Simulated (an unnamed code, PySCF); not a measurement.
C₂H₆F₂Si, SMILES C[Si](C)(F)F.

Geometry: ωB97X-D3(BJ)/def2-SVP.

Vertical ionisation energy (IE) and electron affinity (EA) in eV. Rows of orbital energies are one-electron estimates. Where ΔSCF, EOM or ADC give a negative EA the extra electron is unbound and the value depends on the basis.

| level | IE | EA |
|---|---|---|
| −ε(HOMO), −ε(LUMO), r2SCAN/def2-TZVP (PySCF) | ___ | ___ |
| −ε(HOMO), −ε(LUMO), PBE/def2-TZVP (PySCF) | 7.61 | -0.09 |
| ΔSCF, PBE0/def2-TZVPD (unnamed code), final states of multiplicity 2 and 2 | 11.19 | -1.04 |
| ΔSCF, PBE/def2-TZVPD (unnamed code), final states of multiplicity 2 and 2 | 10.78 | -0.89 |

Fill in the missing entries. (Estimate from the structure and the level; the computed values follow.)


- −ε(HOMO), −ε(LUMO), r2SCAN/def2-TZVP (PySCF), IE: 7.94
- −ε(HOMO), −ε(LUMO), r2SCAN/def2-TZVP (PySCF), EA: -0.89

What vertical singlet–triplet gap does ΔSCF give with PBE0/def2-TZVPD (unnamed code) and with PBE/def2-TZVPD (unnamed code)? (The exact figures need the calculation; the answer reports its results.)

7.88 and 7.30 eV (triplet above singlet where positive).
